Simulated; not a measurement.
Results of a calculation; reference values are marked as such.
Pa2+, configuration [Hg] 5f2.25 6p5.75 6d1 (fractional occupations, a model configuration). Code: a radial shooting solver on a logarithmic mesh with Libxc functionals. Model: scalar-relativistic Kohn-Sham, MS2 meta-GGA, spin-polarised, spherical densities, finite nucleus; open shells are filled with parallel spins first (spin-orbit coupling, left out, can overturn this in heavy ions); meta-GGA in the generalised Kohn-Sham scheme; Fermi nuclear charge, rms radius 5.6995 fm.

Local quantities along the radius. ELF = 1/(1 + alpha^2) is the electron localisation function; alpha = (tau - tau_W)/tau_unif compares the Pauli kinetic energy density with that of the uniform gas (summed over spins). tau is taken from the large components.

```
   r/bohr * ELF (the largest magnitude, 0.999, reaches the edge; | marks zero)
 0.001209 |                                                      *
 0.001665 |                                                      *
 0.002275 |                                                      *
 0.003108 |                                                      *
  0.00428 |                                                      *
 0.005847 |                                                     *
 0.007988 |                                                   *
    0.011 |                                           *
  0.01503 |                         *
  0.02053 |                  *
  0.02827 |                            *
  0.03863 |                                        *
  0.05277 |                                  *
  0.07267 |                   *
  0.09928 |                             *
   0.1356 |                                      *
   0.1868 |                  *
   0.2552 |                           *
   0.3486 |                                      *
   0.4801 |                   *
   0.6559 |                            *
    0.896 |                                *
    1.234 |                   *
    1.686 |                               *
    2.303 |                            *
    3.172 |       *
    4.333 |*
    5.919 *
    8.152 *
```

On this mesh the ELF has minima near r = 0.021, 0.073, 0.22, 0.56, 1.2 bohr, which separate the shells, and maxima near 0.039 (0.74), 0.14 (0.70), 0.35 (0.71), 0.77 (0.66), 2.0 (0.63).

Self-consistent cycle (total energy in hartree, residual of the potential): 1: -27173.52333, 2e+01; 2: -27186.66046, 9e+00; 3: -27189.32258, 1e+00; 4: -27189.21625, 4e-01; 5: -27189.24080, 2e-01; 6: -27189.26455, 4e-02; 7: -27189.26562, 3e-03; 8: -27189.26561, 1e-03; 9: -27189.26563, 2e-04; 10: -27189.26563, 9e-05; 11: -27189.26563, 2e-05; 12: -27189.26563, 7e-07.

The run behind this took 0.43 s of wall time on one thread of Arm Neoverse N1. The host was shared, so the time is rough.
